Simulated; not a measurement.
Values are calculated unless marked as measured or tabulated.
All-electron atom: Db XI in [Hg] 5f(5/2: 6, 7/2: 6) 6p(1/2: 2, 3/2: 1) (not the ground configuration).

Code: a radial shooting solver on a logarithmic mesh with Libxc functionals. Model: Dirac Kohn-Sham, BLYP, spin-unpolarised, spherical densities, finite nucleus; Fermi nuclear charge, rms radius 5.96 fm (estimated from 0.836 A^(1/3) + 0.57 fm).

Energy parts (eV):
total: -1080115.61
kinetic: 1444970.14
electron-nucleus: -2886867.94
Hartree: 378459.41
exchange-correlation: -16677.22

Orbitals (lengths in bohr, moments of r in powers of bohr):
| orbital | occ. | eigenvalue (eV) | <r^4> | small-component weight |
|---|---|---|---|---|
| 1s1/2 | 2 | -161246.4 | 9.345e-08 | 1.75e-01 |
| 2s1/2 | 2 | -31897.72 | 0.00001173 | 4.24e-02 |
| 2p1/2 | 2 | -30978.61 | 6.342e-06 | 4.28e-02 |
| 2p3/2 | 4 | -23405.41 | 0.00001575 | 3.39e-02 |
| 3s1/2 | 2 | -8496.785 | 0.0004182 | 1.48e-02 |
| 3p1/2 | 2 | -8058.649 | 0.0003432 | 1.49e-02 |
| 3p3/2 | 4 | -6254.818 | 0.0006623 | 1.22e-02 |
| 3d3/2 | 4 | -5567.326 | 0.0004046 | 1.21e-02 |
| 3d5/2 | 6 | -5235.303 | 0.0004820 | 1.15e-02 |
| 4s1/2 | 2 | -2443.186 | 0.007994 | 5.66e-03 |
| 4p1/2 | 2 | -2234.378 | 0.007832 | 5.57e-03 |
| 4p3/2 | 4 | -1733.924 | 0.01390 | 4.54e-03 |
| 4d3/2 | 4 | -1406.398 | 0.01354 | 4.32e-03 |
| 4d5/2 | 6 | -1320.418 | 0.01566 | 4.09e-03 |
| 4f5/2 | 6 | -889.0808 | 0.01369 | 3.75e-03 |
| 4f7/2 | 8 | -864.5148 | 0.01465 | 3.65e-03 |
| 5s1/2 | 2 | -703.5679 | 0.1229 | 2.05e-03 |
| 5p1/2 | 2 | -614.0367 | 0.1379 | 1.94e-03 |
| 5p3/2 | 4 | -477.8309 | 0.2452 | 1.54e-03 |
| 5d3/2 | 4 | -346.6198 | 0.3455 | 1.32e-03 |
| 5d5/2 | 6 | -326.5187 | 0.4029 | 1.23e-03 |
| 6s1/2 | 2 | -228.4714 | 2.117 | 5.96e-04 |
| 6p1/2 | 2 | -197.3442 | 2.770 | 5.26e-04 |
| 5f5/2 | 6 | -175.6506 | 1.009 | 8.32e-04 |
| 5f7/2 | 6 | -171.8450 | 1.091 | 8.03e-04 |
| 6p3/2 | 1 | -167.6253 | 4.806 | 4.10e-04 |

The highest occupied level is 6p3/2 at -167.63 eV. Summed over all electrons, <r^2> = 28.01 bohr^2, which gives a Langevin (diamagnetic) susceptibility term of -22.2 x 10^-6 cm^3/mol. The electron density at the nucleus is 1.879e+07 e/bohr^3. The density falls to 0.001 e/bohr^3 at r = 2.46 bohr.

The calculation behind this took 0.25 s (wall time) on one thread (processor not recorded).
